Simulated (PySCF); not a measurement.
A PySCF script (with the pyscf-properties extension) for the NMR shieldings of SMILES C#CCC#C[SiH2]C#[C][GeH3], C7H8GeSi, on a GFN2-xTB geometry:

```python
import basis_set_exchange as bse
import numpy as np
from pyscf import gto, dft
from pyscf.prop import nmr

atoms = """
C     5.135506    0.251022   -0.677770
C     4.113870   -0.357739   -0.550780
C     2.853513   -1.064705   -0.399736
C     1.741693   -0.132699   -0.488444
C     0.833234    0.654745   -0.560729
Si   -0.546238    1.873717   -0.689377
C    -2.041895    1.105645    0.096032
C    -3.036325    0.631552    0.599327
Ge   -4.602091   -0.087639    1.377150
H     6.039776    0.770798   -0.787056
H     2.831504   -1.569330    0.573100
H     2.761723   -1.819963   -1.188788
H    -0.844239    2.134552   -2.103407
H    -0.199268    3.093135    0.050540
H    -4.715307    0.380148    2.789762
H    -5.791127    0.376588    0.602943
H    -4.541325   -1.578338    1.347324
"""
names = dict.fromkeys(["C", "Si", "Ge", "H"], "pcSseg-1")
basis = {el: gto.basis.parse(bse.get_basis(n, elements=[el], fmt="nwchem")) for el, n in names.items()}
mol = gto.M(atom=atoms, basis=basis, charge=0, verbose=0)
mf = dft.RKS(mol, xc="PBE0")
mf.grids.level = 2
mf.grids.alignment = dft.numint.BLKSIZE   # the property module wants whole blocks of grid points
mf.conv_tol = 1e-9
mf.kernel()

calc = nmr.RKS(mf)   # GIAO
C = mf.mo_coeff
Co = C[:, mf.mo_occ > 0]
resp = mf.gen_response(singlet=True, hermi=2)
def vind(x):   # induced exchange potential for any number of trial vectors
    d = np.einsum("pi,xij,qj->xpq", C, 2 * x.reshape(-1, C.shape[1], Co.shape[1]), Co, optimize=True)
    return np.einsum("xpq,pi,qj->xij", resp(d - d.transpose(0, 2, 1)), C, Co, optimize=True).ravel()
mo1, _ = nmr.rhf.solve_mo1(calc, with_cphf=vind)
sigma = calc.kernel(mo1)
for i, s in enumerate(sigma):   # ppm
    w = np.linalg.eigvalsh((s + s.T) / 2)
    print("%2d %-2s iso %8.1f  s11 %8.1f  s22 %8.1f  s33 %8.1f" % (i, mol.atom_pure_symbol(i), w.mean(), *w))
```

Question: What are the results?

Answer: 
```
 0 C  iso    110.2  s11     36.8  s22     39.8  s33    253.9
 1 C  iso    105.2  s11      7.0  s22     12.4  s33    296.1
 2 C  iso    174.0  s11    162.3  s22    173.5  s33    186.3
 3 C  iso     76.3  s11    -21.3  s22    -17.9  s33    268.1
 4 C  iso    104.9  s11     23.7  s22     27.1  s33    263.7
 5 Si iso    443.6  s11    439.8  s22    440.8  s33    450.1
 6 C  iso     71.7  s11    -29.0  s22    -24.5  s33    268.7
 7 C  iso     75.0  s11    -21.2  s22    -18.8  s33    265.1
 8 Ge iso   1617.3  s11   1587.1  s22   1588.8  s33   1676.0
 9 H  iso     30.2  s11     25.1  s22     25.2  s33     40.4
10 H  iso     28.3  s11     22.9  s22     27.9  s33     34.2
11 H  iso     28.4  s11     22.9  s22     27.9  s33     34.3
12 H  iso     27.0  s11     23.3  s22     25.8  s33     31.8
13 H  iso     26.9  s11     23.3  s22     25.9  s33     31.7
14 H  iso     27.8  s11     20.9  s22     23.0  s33     39.5
15 H  iso     27.8  s11     20.9  s22     23.0  s33     39.5
16 H  iso     27.8  s11     20.8  s22     23.2  s33     39.3
```

These numbers come from an equivalent density-fitted implementation of the same equations, which agrees with the script to about 0.01 ppm for H and up to a few tenths of a ppm for heavy atoms, so last digits may differ.

Relativistic effects, spin–orbit coupling among them, are left out; they matter for Ge and for the light atoms bonded to it.

Size and cost of the density-fitted run: 224 basis functions, 51 s wall time on 1 thread of an Arm Neoverse V1, shared host; peak memory 0.95 GiB.
